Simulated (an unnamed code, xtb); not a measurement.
One start relaxed at several levels (xtb for GFN2-xTB, else the unnamed code in def2-TZVP; the unnamed code runs restricted): [Al(Me)(OiPr)]+ (intended: SMILES [CH3][Al+][O]C(C)C), torsions set: C8-C7-C9-H14 = 90 deg, C9-C7-C8-H11 = 90 deg.

```xyz
16

Al    -0.2119     1.0289     1.4255
C     -0.2230     2.4515     2.7806
H      0.7755     2.5230     3.2286
H     -0.9596     2.2142     3.5578
H     -0.4836     3.4037     2.3030
O     -0.2215    -0.1597     0.3474
C     -0.1476    -1.1734    -0.6911
C      1.3160    -1.4258    -0.9936
C     -0.9238    -0.6746    -1.8935
H     -0.6161    -2.0684    -0.2727
H      1.8993    -0.5246    -0.8107
H      1.4325    -1.7131    -2.0357
H      1.6991    -2.2304    -0.3683
H     -1.3375    -1.5120    -2.4526
H     -1.7366    -0.0242    -1.5756
H     -0.2617    -0.1155    -2.5491
```
Charge +1, spin multiplicity 1.

Bonds are judged by distance (1.2 times the sum of covalent radii, 1.32 for bridging hydrogen, 1.5 where pieces are held stiffly; atoms across a flat four-ring of two O, N, S or halogen bridges, and doubly bridged s-block atoms, are not joined).

| level | first stationary point | lowering from it (kcal/mol) | final structure | point group | Al–C bonds (Å) | Al–O bonds (Å) | C–C bonds (Å) | lowest mode (cm⁻¹) | rough cost (core-s, shared machine) |
|---|---|---|---|---|---|---|---|---|---|
| GFN2-xTB | very flat minimum (lowest mode 10i cm⁻¹; its symmetry is not resolved) | 0.0 | same bonds | C1 | 1.965 | 1.606 | 1.516 | 10i | - |
| PBE | very flat minimum (lowest mode 8i cm⁻¹; its symmetry is not resolved) | 0.0 | same bonds | C1 | 1.920 | 1.614 | 1.516 | 8i | 500 |
| PBE0 | very flat minimum (lowest mode 5i cm⁻¹; its symmetry is not resolved) | 0.0 | same bonds | C1 | 1.906 | 1.597 | 1.509 | 5i | 1000 |

PBE0: Another start of this set ends 5.44 kcal/mol lower at this level (bonds 2 Al–C, 1 Al–O, 1 C–C, 10 C–H, 1 C–O; Cs).
